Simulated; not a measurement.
Reactions of `C[O][In]([SH])[SH]`.

Program: an electronic-structure code. Geometries: PBE0-D4/def2-TZVP. ΔE: electronic, gas phase. CBS: MP2 limit from def2 TZ/QZ plus the TZ coupled-cluster correction, frozen cores. This one scheme is used for every species. Elements past krypton have def2 core potentials. For Br, I, In, Sn, W outer-core shells are correlated without core-valence functions, which leaves a few kJ/mol of doubt a bond. Scalar relativity is left out up to krypton. One conformer a species, not always the lowest.

| reaction | CCSD(T)/CBS(def2) (kcal/mol) |
| --- | --- |
| `C[O][In]([SH])[SH]` + CH₃OH → `C[O][In]([SH])[O]C` + H₂S | 16.9 |
| `C[O][In]([SH])[SH]` + `CC(C)[O][Sn][O]C(C)C` → `C[O][In]([SH])[O]C(C)C` + `CC(C)[O][Sn][SH]` | 8.9 |
| `C[O][In]([SH])[SH]` + `F[SiH](Cl)I` → `[F][In]([SH])[SH]` + `CO[SiH](Cl)I` | ? |
| `C[O][In]([SH])[SH]` + HBr → `[SH][In]([SH])[Br]` + CH₃OH | -26.6 |
| `C[O][In]([SH])[SH]` + `CC(C)BN` → `C[O][In]([NH2])[SH]` + `CC(C)BS` | ? |
| `C[O][In]([SH])[SH]` + NH₃ → `[NH2][In]([SH])[SH]` + CH₃OH | 4.1 |
| `C[O][In]([SH])[SH]` + `[NH]=[W](=[NH])([NH2])[Cl]` → `[NH2][In]([SH])[SH]` + `C[O][W](=[NH])(=[NH])[Cl]` | ? |
| `C[O][In]([SH])[SH]` + H₂O → `[OH][In]([SH])[SH]` + CH₃OH | -0.2 |
| `C[O][In]([SH])[SH]` + `CCCF` → `CC(C)CF` + `[OH][In]([SH])[SH]` | -15.9 |
| `C[O][In]([SH])[SH]` + H₂S → `[SH][In]([SH])[SH]` + CH₃OH | -15.5 |

(1) Fill in the missing values. (Best estimate.)

Largest T1 diagnostic: 0.020, for `[NH]=[W](=[NH])([NH2])[Cl]`.

Answers

(1) The program gave: `C[O][In]([SH])[SH]` + `F[SiH](Cl)I` → `[F][In]([SH])[SH]` + `CO[SiH](Cl)I`: -0.4 kcal/mol; `C[O][In]([SH])[SH]` + `CC(C)BN` → `C[O][In]([NH2])[SH]` + `CC(C)BS`: +29.1 kcal/mol; `C[O][In]([SH])[SH]` + `[NH]=[W](=[NH])([NH2])[Cl]` → `[NH2][In]([SH])[SH]` + `C[O][W](=[NH])(=[NH])[Cl]`: -2.6 kcal/mol.

Wall times of runs on species here (2 to 23 atoms): PBE0-D4/def2-TZVP relaxation (24 runs), 0.6 s to 4 min each on 2 to 4 threads, plus one NVIDIA H100 GPU for 5 of the runs; PBE0-D4/def2-TZVP vibrational analysis (20 runs), 0.8 s to 6.7 min each on 2 to 4 threads, plus one NVIDIA H100 GPU for one of the runs. They ran on various AMD EPYC, Arm Neoverse and Intel Xeon processors (where recorded). Some hosts and some GPUs were shared, so the times are rough. The program was a development build.
